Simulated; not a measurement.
The numbers below are computed, except where a source is named.
Es, configuration [Rn] 5f11 7s2 (the NIST ground configuration).

Code: a radial shooting solver on a logarithmic mesh with Libxc functionals. Model: scalar-relativistic Kohn-Sham, PBE, spin-polarised, spherical densities, point nucleus; open shells are filled with parallel spins first (spin-orbit coupling, left out, can overturn this in heavy ions); hard spherical wall at 4 bohr.

Energy parts (hartree):
| part | energy |
|---|---|
| total | -33830.2665 |
| kinetic | 41336.4687 |
| electron-nucleus | -87107.6661 |
| Hartree | 12481.9272 |
| exchange-correlation | -540.9963 |

Orbitals (lengths in bohr, moments of r in powers of bohr; <r^-3> diverges for s and p1/2):
[
 {"orbital": "1s down", "occ.": "1", "eigenvalue (hartree)": "-5121.673", "<r^-3>": "-", "<r^4>": "1.300e-07", "<r>": "0.01216", "<r^2>": "0.0002103"},
 {"orbital": "1s up", "occ.": "1", "eigenvalue (hartree)": "-5121.673", "<r^-3>": "-", "<r^4>": "1.300e-07", "<r>": "0.01216", "<r^2>": "0.0002103"},
 {"orbital": "2s up", "occ.": "1", "eigenvalue (hartree)": "-985.2946", "<r^-3>": "-", "<r^4>": "0.00001715", "<r>": "0.05104", "<r^2>": "0.003113"},
 {"orbital": "2s down", "occ.": "1", "eigenvalue (hartree)": "-985.2942", "<r^-3>": "-", "<r^4>": "0.00001715", "<r>": "0.05104", "<r^2>": "0.003113"},
 {"orbital": "2p up", "occ.": "3", "eigenvalue (hartree)": "-793.5192", "<r^-3>": "65430", "<r^4>": "0.00001707", "<r>": "0.04873", "<r^2>": "0.002917"},
 {"orbital": "2p down", "occ.": "3", "eigenvalue (hartree)": "-793.5187", "<r^-3>": "65430", "<r^4>": "0.00001707", "<r>": "0.04873", "<r^2>": "0.002917"},
 {"orbital": "3s up", "occ.": "1", "eigenvalue (hartree)": "-254.2186", "<r^-3>": "-", "<r^4>": "0.0006040", "<r>": "0.1320", "<r^2>": "0.01999"},
 {"orbital": "3s down", "occ.": "1", "eigenvalue (hartree)": "-254.2041", "<r^-3>": "-", "<r^4>": "0.0006040", "<r>": "0.1320", "<r^2>": "0.01999"},
 {"orbital": "3p up", "occ.": "3", "eigenvalue (hartree)": "-201.9480", "<r^-3>": "16340", "<r^4>": "0.0007704", "<r>": "0.1382", "<r^2>": "0.02219"},
 {"orbital": "3p down", "occ.": "3", "eigenvalue (hartree)": "-201.9325", "<r^-3>": "16340", "<r^4>": "0.0007704", "<r>": "0.1382", "<r^2>": "0.02219"},
 {"orbital": "3d up", "occ.": "5", "eigenvalue (hartree)": "-162.0743", "<r^-3>": "1685", "<r^4>": "0.0006016", "<r>": "0.1262", "<r^2>": "0.01861"},
 {"orbital": "3d down", "occ.": "5", "eigenvalue (hartree)": "-162.0621", "<r^-3>": "1685", "<r^4>": "0.0006016", "<r>": "0.1262", "<r^2>": "0.01861"},
 {"orbital": "4s up", "occ.": "1", "eigenvalue (hartree)": "-67.21774", "<r^-3>": "-", "<r^4>": "0.01176", "<r>": "0.2837", "<r^2>": "0.09082"},
 {"orbital": "4s down", "occ.": "1", "eigenvalue (hartree)": "-67.20851", "<r^-3>": "-", "<r^4>": "0.01176", "<r>": "0.2837", "<r^2>": "0.09082"},
 {"orbital": "4p up", "occ.": "3", "eigenvalue (hartree)": "-50.22127", "<r^-3>": "4467", "<r^4>": "0.01710", "<r>": "0.3093", "<r^2>": "0.1086"},
 {"orbital": "4p down", "occ.": "3", "eigenvalue (hartree)": "-50.21374", "<r^-3>": "4467", "<r^4>": "0.01709", "<r>": "0.3093", "<r^2>": "0.1086"},
 {"orbital": "4d up", "occ.": "5", "eigenvalue (hartree)": "-35.03448", "<r^-3>": "425.9", "<r^4>": "0.02104", "<r>": "0.3197", "<r^2>": "0.1175"},
 {"orbital": "4d down", "occ.": "5", "eigenvalue (hartree)": "-35.02601", "<r^-3>": "425.9", "<r^4>": "0.02103", "<r>": "0.3197", "<r^2>": "0.1174"},
 {"orbital": "4f up", "occ.": "7", "eigenvalue (hartree)": "-19.57964", "<r^-3>": "97.97", "<r^4>": "0.02166", "<r>": "0.3101", "<r^2>": "0.1117"},
 {"orbital": "4f down", "occ.": "7", "eigenvalue (hartree)": "-19.56589", "<r^-3>": "97.97", "<r^4>": "0.02162", "<r>": "0.3100", "<r^2>": "0.1117"},
 {"orbital": "5s up", "occ.": "1", "eigenvalue (hartree)": "-15.15416", "<r^-3>": "-", "<r^4>": "0.1939", "<r>": "0.5775", "<r^2>": "0.3728"},
 {"orbital": "5s down", "occ.": "1", "eigenvalue (hartree)": "-15.11071", "<r^-3>": "-", "<r^4>": "0.1931", "<r>": "0.5770", "<r^2>": "0.3720"},
 {"orbital": "5p up", "occ.": "3", "eigenvalue (hartree)": "-9.73910", "<r^-3>": "1140", "<r^4>": "0.3304", "<r>": "0.6555", "<r^2>": "0.4821"},
 {"orbital": "5p down", "occ.": "3", "eigenvalue (hartree)": "-9.68330", "<r^-3>": "1144", "<r^4>": "0.3291", "<r>": "0.6547", "<r^2>": "0.4811"},
 {"orbital": "5d up", "occ.": "5", "eigenvalue (hartree)": "-4.57715", "<r^-3>": "90.90", "<r^4>": "0.6432", "<r>": "0.7587", "<r^2>": "0.6537"},
 {"orbital": "5d down", "occ.": "5", "eigenvalue (hartree)": "-4.51218", "<r^-3>": "91.27", "<r^4>": "0.6422", "<r>": "0.7579", "<r^2>": "0.6526"},
 {"orbital": "6s up", "occ.": "1", "eigenvalue (hartree)": "-1.89692", "<r^-3>": "-", "<r^4>": "4.872", "<r>": "1.279", "<r^2>": "1.832"},
 {"orbital": "6s down", "occ.": "1", "eigenvalue (hartree)": "-1.83978", "<r^-3>": "-", "<r^4>": "4.984", "<r>": "1.285", "<r^2>": "1.851"},
 {"orbital": "6p up", "occ.": "3", "eigenvalue (hartree)": "-0.66990", "<r^-3>": "164.4", "<r^4>": "12.83", "<r>": "1.628", "<r^2>": "2.972"},
 {"orbital": "6p down", "occ.": "3", "eigenvalue (hartree)": "-0.63080", "<r^-3>": "159.7", "<r^4>": "13.28", "<r>": "1.642", "<r^2>": "3.024"},
 {"orbital": "5f up", "occ.": "7", "eigenvalue (hartree)": "0.07784", "<r^-3>": "10.41", "<r^4>": "5.113", "<r>": "1.142", "<r^2>": "1.594"},
 {"orbital": "5f down", "occ.": "4", "eigenvalue (hartree)": "0.13912", "<r^-3>": "10.25", "<r^4>": "5.525", "<r>": "1.159", "<r^2>": "1.648"},
 {"orbital": "6d up", "occ.": "0", "eigenvalue (hartree)": "0.32564", "<r^-3>": "7.484", "<r^4>": "34.61", "<r>": "2.180", "<r^2>": "5.175"},
 {"orbital": "7s up", "occ.": "1", "eigenvalue (hartree)": "0.33101", "<r^-3>": "-", "<r^4>": "52.80", "<r>": "2.469", "<r^2>": "6.587"},
 {"orbital": "6d down", "occ.": "0", "eigenvalue (hartree)": "0.34411", "<r^-3>": "7.208", "<r^4>": "35.33", "<r>": "2.195", "<r^2>": "5.239"},
 {"orbital": "7s down", "occ.": "1", "eigenvalue (hartree)": "0.34460", "<r^-3>": "-", "<r^4>": "53.17", "<r>": "2.473", "<r^2>": "6.610"},
 {"orbital": "7p up", "occ.": "0", "eigenvalue (hartree)": "0.82302", "<r^-3>": "95.62", "<r^4>": "61.17", "<r>": "2.506", "<r^2>": "6.955"},
 {"orbital": "7p down", "occ.": "0", "eigenvalue (hartree)": "0.83942", "<r^-3>": "96.47", "<r^4>": "61.21", "<r>": "2.502", "<r^2>": "6.945"},
 {"orbital": "6f up", "occ.": "0", "eigenvalue (hartree)": "1.17789", "<r^-3>": "2.694", "<r^4>": "58.46", "<r>": "2.499", "<r^2>": "6.872"},
 {"orbital": "6f down", "occ.": "0", "eigenvalue (hartree)": "1.19167", "<r^-3>": "2.823", "<r^4>": "58.53", "<r>": "2.492", "<r^2>": "6.858"}
]

The highest occupied level is 7s down at 9.377 eV. The configuration is held as typed, so some empty levels lie below it. The pressure on the wall is 151 GPa.

Time and hardware: the calculation behind this took 0.5 s of wall time on one thread (processor not recorded).
